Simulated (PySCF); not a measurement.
How the electrostatic solvation energy scales with the dielectric constant

System: CH₈AlP (SMILES P.[CH3][AlH2]), singlet, at a GFN2-xTB geometry (such geometries of metal compounds can be far from the true shape). Level: PBE/6-31+G* run with PySCF. Sums are taken with unrounded values, so a last digit can differ.

IEF-PCM at a fixed geometry gives E(solvent) - E(gas) = -5.36 kcal/mol in methanol (ε = 32.613). Other solvents: dichloromethane (ε = 8.93), tetrahydrofuran (ε = 7.4257), chloroform (ε = 4.7113).

Question: Estimate the other solvents by scaling with f(ε) = (ε - 1)/(2ε + 1) (Onsager, for a dipole).

Answer: f = 0.4774 for methanol; each estimate is -5.36 × f(ε)/0.4774.
| solvent | f(ε) | estimate (kcal/mol) | IEF-PCM run (kcal/mol) |
|---|---|---|---|
| dichloromethane | 0.4205 | -4.72 | -4.69 |
| tetrahydrofuran | 0.4054 | -4.55 | -4.52 |
| chloroform | 0.3561 | -4.00 | -3.95 |
The scaling leaves out higher multipoles, the cavity's shape and the solute's polarisation. Cavity and dispersion terms are in neither column.
